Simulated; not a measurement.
# Molecular dynamics of CH5F2NSSi

input.yaml

```yaml
crystal:
  periodic: [false, false, false]
  atoms:
    - { symbol: Si, position_ang: [-0.4519, 0.6052, 1.0385] }
    - { symbol: S, position_ang: [2.0451, 0.8392, 1.2895] }
    - { symbol: "N", position_ang: [0.0293, -0.3033, -0.2538] }
    - { symbol: C, position_ang: [-0.5942, -1.1093, -1.2771] }
    - { symbol: H, position_ang: [1.3408, -0.1646, -0.0233] }
    - { symbol: F, position_ang: [-1.1181, 0.1193, 2.4012] }
    - { symbol: F, position_ang: [-1.1061, 2.0593, 0.9732] }
    - { symbol: H, position_ang: [2.1038, 1.9119, 0.5098] }
    - { symbol: H, position_ang: [-0.6759, -2.153, -0.9629] }
    - { symbol: H, position_ang: [-1.591, -0.7405, -1.5175] }
    - { symbol: H, position_ang: [0.0182, -1.0641, -2.1774] }
magnetization:
  spin_polarized: true
basis:
  gaussian: { orbitals: STO-3G }
hamiltonian:
  xc: pbe0
md:
  timestep: 0.5
  n_steps: 150
  ensemble: nve
  temperature: 600.0
  initial_velocities: maxwell_boltzmann
  seed: 447264
```

Run as:

```bash
$ dft run input.yaml --threads 1 --pin off --max-ram 2048MiB --backend cpu --events-out ev --progress --plain --runs-dir out
```

It starts from a rough guess of a transition structure, not a stationary point.

Output, in part (one step line in 6, the closing report, with atoms numbered from 0):

```
md step     0: t =     0.00 fs  T =   600.0 K  F+E_penalty+E_count = -26417.66655517 eV  E_kin = 0.698004 eV  conserved = -26416.96855117 eV  (25 SCF iters)
md step     6: t =     3.00 fs  T =   801.5 K  F+E_penalty+E_count = -26417.90198259 eV  E_kin = 0.932446 eV  conserved = -26416.96953625 eV  (28 SCF iters)
md step    12: t =     6.00 fs  T =   814.7 K  F+E_penalty+E_count = -26417.92009007 eV  E_kin = 0.947749 eV  conserved = -26416.97234143 eV  (28 SCF iters)
md step    18: t =     9.00 fs  T =  1522.8 K  F+E_penalty+E_count = -26418.75182608 eV  E_kin = 1.771514 eV  conserved = -26416.98031223 eV  (27 SCF iters)
md step    24: t =    12.00 fs  T =  1101.1 K  F+E_penalty+E_count = -26418.24755095 eV  E_kin = 1.280984 eV  conserved = -26416.96656647 eV  (28 SCF iters)
md step    30: t =    15.00 fs  T =  1959.8 K  F+E_penalty+E_count = -26419.27298191 eV  E_kin = 2.279921 eV  conserved = -26416.99306073 eV  (27 SCF iters)
md step    36: t =    18.00 fs  T =  2082.9 K  F+E_penalty+E_count = -26419.41505866 eV  E_kin = 2.423143 eV  conserved = -26416.99191559 eV  (26 SCF iters)
md step    42: t =    21.00 fs  T =  1192.3 K  F+E_penalty+E_count = -26418.35394566 eV  E_kin = 1.387085 eV  conserved = -26416.96686082 eV  (28 SCF iters)
md step    48: t =    24.00 fs  T =  1600.5 K  F+E_penalty+E_count = -26418.84918949 eV  E_kin = 1.861880 eV  conserved = -26416.98730949 eV  (28 SCF iters)
md step    54: t =    27.00 fs  T =  1254.8 K  F+E_penalty+E_count = -26418.45009272 eV  E_kin = 1.459733 eV  conserved = -26416.99035997 eV  (27 SCF iters)
md step    60: t =    30.00 fs  T =   765.6 K  F+E_penalty+E_count = -26417.85679653 eV  E_kin = 0.890684 eV  conserved = -26416.96611241 eV  (29 SCF iters)
md step    66: t =    33.00 fs  T =  1588.0 K  F+E_penalty+E_count = -26418.82667207 eV  E_kin = 1.847327 eV  conserved = -26416.97934541 eV  (26 SCF iters)
md step    72: t =    36.00 fs  T =  1378.6 K  F+E_penalty+E_count = -26418.57610342 eV  E_kin = 1.603751 eV  conserved = -26416.97235272 eV  (26 SCF iters)
md step    78: t =    39.00 fs  T =  1443.7 K  F+E_penalty+E_count = -26418.64734717 eV  E_kin = 1.679487 eV  conserved = -26416.96785997 eV  (27 SCF iters)
md step    84: t =    42.00 fs  T =  1854.5 K  F+E_penalty+E_count = -26419.13161827 eV  E_kin = 2.157396 eV  conserved = -26416.97422224 eV  (26 SCF iters)
md step    90: t =    45.00 fs  T =  1443.0 K  F+E_penalty+E_count = -26418.63253440 eV  E_kin = 1.678709 eV  conserved = -26416.95382521 eV  (26 SCF iters)
md step    96: t =    48.00 fs  T =  1836.3 K  F+E_penalty+E_count = -26419.10758467 eV  E_kin = 2.136292 eV  conserved = -26416.97129223 eV  (27 SCF iters)
md step   102: t =    51.00 fs  T =  1717.2 K  F+E_penalty+E_count = -26418.96763599 eV  E_kin = 1.997727 eV  conserved = -26416.96990872 eV  (26 SCF iters)
md step   108: t =    54.00 fs  T =  1400.8 K  F+E_penalty+E_count = -26418.58318551 eV  E_kin = 1.629657 eV  conserved = -26416.95352881 eV  (26 SCF iters)
md step   114: t =    57.00 fs  T =  1711.0 K  F+E_penalty+E_count = -26418.96272730 eV  E_kin = 1.990447 eV  conserved = -26416.97227994 eV  (26 SCF iters)
md step   120: t =    60.00 fs  T =  1642.2 K  F+E_penalty+E_count = -26418.87973847 eV  E_kin = 1.910456 eV  conserved = -26416.96928276 eV  (28 SCF iters)
md step   126: t =    63.00 fs  T =  1509.0 K  F+E_penalty+E_count = -26418.71050493 eV  E_kin = 1.755533 eV  conserved = -26416.95497242 eV  (27 SCF iters)
md step   132: t =    66.00 fs  T =  2015.2 K  F+E_penalty+E_count = -26419.31771640 eV  E_kin = 2.344385 eV  conserved = -26416.97333175 eV  (27 SCF iters)
md step   138: t =    69.00 fs  T =  1792.9 K  F+E_penalty+E_count = -26419.05446015 eV  E_kin = 2.085756 eV  conserved = -26416.96870431 eV  (27 SCF iters)
md step   144: t =    72.00 fs  T =  1711.2 K  F+E_penalty+E_count = -26418.95776508 eV  E_kin = 1.990701 eV  conserved = -26416.96706414 eV  (26 SCF iters)
md step   150: t =    75.00 fs  T =  2004.8 K  F+E_penalty+E_count = -26419.30947335 eV  E_kin = 2.332307 eV  conserved = -26416.97716587 eV  (26 SCF iters)
Total energy: -26419.30949009 eV, -970.8917161096 hartree
Atom 0 at    -0.002014     0.643764     0.979099 Å, force    -2.613158    -3.666997    -1.578203 eV/Å
Atom 1 at     1.846436     1.162260     1.749236 Å, force     1.134601     0.177942    -0.785494 eV/Å
Atom 2 at     0.024022    -0.603319    -0.518895 Å, force     1.120255    -0.278432    -0.218848 eV/Å
Atom 3 at    -1.352837    -0.924964    -1.172956 Å, force     0.353638     0.441007     1.453205 eV/Å
Atom 4 at     0.683325    -1.527120    -0.487624 Å, force    -2.200067     2.764845     0.488458 eV/Å
Atom 5 at    -0.859724    -0.125703     2.174476 Å, force     0.464468     0.384586    -0.430668 eV/Å
Atom 6 at    -1.031753     1.870822     0.629906 Å, force     0.494649    -0.125364    -0.346911 eV/Å
Atom 7 at     2.361939     1.071092     0.480775 Å, force     0.186922     0.150548     0.611834 eV/Å
Atom 8 at    -1.988621    -1.295110    -0.323889 Å, force    -0.441810     0.307018    -0.943542 eV/Å
Atom 9 at    -1.783892     0.022048    -1.615529 Å, force     0.313622    -0.736226     0.767810 eV/Å
Atom 10 at    -1.451025    -1.688198    -2.005920 Å, force     1.186881     0.581073     0.982358 eV/Å
Dipole moment:     0.164036    -0.071934    -0.121427 e Å
```

The run went to its last step. The conserved energy stayed within 2.3 meV per atom of its start (net change -0.78 meV per atom), so there is no drift, though single steps change it by up to 24 meV in the whole system, a sign of fast motions only just resolved. The kinetic energy rose, since the run started high on the potential surface and went downhill. A run of 0.075 ps of so small a system gives no equilibrium averages. The orbitals were unrestricted but ended closed-shell. Limits of this set-up: minimal basis.

The planned step would form S2–H5 and break Si1–S2, N3–H5. These pairs go: S2–H5 1.80 → 3.69 Å, Si1–S2 2.52 → 2.07 Å, N3–H5 1.34 → 1.14 Å. In the last frame they stand as before the step (other bonds may differ from the relaxed reactants and products). It ends as one piece, CH5F2NSSi. Pairs count as bonded within 1.25 times the sum of covalent radii (0.12 Å more for H–H).

Last frame:

```xyz
11
Properties=species:S:1:pos:R:3
Si -0.002 0.644 0.979
S 1.846 1.162 1.749
N 0.024 -0.603 -0.519
C -1.353 -0.925 -1.173
H 0.683 -1.527 -0.488
F -0.860 -0.126 2.175
F -1.032 1.871 0.630
H 2.362 1.071 0.481
H -1.989 -1.295 -0.324
H -1.784 0.022 -1.615
H -1.451 -1.688 -2.006
```

Run time: 8.2 min on 1 thread of Intel(R) Xeon(R) Platinum 8488C (Sapphire Rapids), on a shared host, peak memory 0.18 GiB.
